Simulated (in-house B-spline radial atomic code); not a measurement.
Radial electron density of Po³⁺, [Xe] 4f14 5d10 6s2 6p1. Method: Dirac-Kohn-Sham LDA VWN5, spherical fractional occupations, Fermi nucleus of rms radius 5.5628 fm. Calculated with a radial B-spline atomic code at the basis-set limit.

Columns: r (bohr), 4πr²n(r) (electrons per bohr), bar.

```
0.000372    3.259 #
0.000465      4.6 #
0.000581     6.45 ##
0.000726    8.988 ##
0.000907    12.43 ###
 0.00113    16.98 #####
 0.00142    23.23 ######
 0.00177    31.06 #########
 0.00221    40.99 ###########
 0.00276    53.11 ###############
 0.00346     67.5 ###################
 0.00432    83.02 #######################
  0.0054    98.67 ###########################
 0.00674    112.3 ###############################
 0.00843    121.7 ##################################
  0.0105    124.7 ###################################
  0.0132      121 ##################################
  0.0164    114.2 ################################
  0.0206      110 ###############################
  0.0257    115.9 ################################
  0.0321      133 #####################################
  0.0401    152.3 ##########################################
  0.0501    158.3 ############################################
  0.0627    144.7 ########################################
  0.0783      128 ####################################
  0.0979    131.2 ####################################
   0.122    148.1 #########################################
   0.153    142.7 ########################################
   0.191    107.9 ##############################
   0.239    86.94 ########################
   0.298    97.79 ###########################
   0.373    99.09 ############################
   0.466    69.98 ###################
   0.582    40.82 ###########
   0.728    29.87 ########
   0.909    25.08 #######
    1.14    17.21 #####
    1.42    9.769 ###
    1.77     5.06 #
    2.22    2.381 #
    2.77   0.9328 
    3.46   0.2564 
    4.33  0.04296 
    5.41 0.003969 
    6.76 0.0001709 
    8.45 2.783e-06
```

On this grid the curve has 4 maxima, near 0.0105, 0.0501, 0.122, 0.373 bohr.

The 6p3/2 radial function P(r) = rR(r), positive near the nucleus, with its small component Q(r) (sign convention: Q ≈ (P' + κP/r)/2c):

| r (bohr) | P | Q |
| --- | --- | --- |
| 0.00113 | 0.0009013 | -0.000142 |
| 0.00177 | 0.00206 | -0.0003255 |
| 0.00276 | 0.0046 | -0.0007291 |
| 0.00432 | 0.01009 | -0.001608 |
| 0.00674 | 0.02118 | -0.003408 |
| 0.0105 | 0.04171 | -0.006831 |
| 0.0164 | 0.07456 | -0.01264 |
| 0.0257 | 0.1122 | -0.02049 |
| 0.0401 | 0.119 | -0.02633 |
| 0.0627 | 0.03558 | -0.02178 |
| 0.0979 | -0.1253 | -0.002481 |
| 0.153 | -0.1407 | 0.01477 |
| 0.239 | 0.1376 | 0.006106 |
| 0.373 | 0.1979 | -0.009579 |
| 0.582 | -0.2493 | -0.003008 |
| 0.909 | -0.29 | 0.006145 |
| 1.42 | 0.3856 | 0.002104 |
| 2.22 | 0.7584 | -0.002662 |
| 3.46 | 0.4153 | -0.00202 |
| 5.41 | 0.06616 | -0.0003473 |
| 8.45 | 0.001934 | -1.033e-05 |

Timing: the calculation behind this took 2.5 s (wall time) on one thread (processor not recorded).
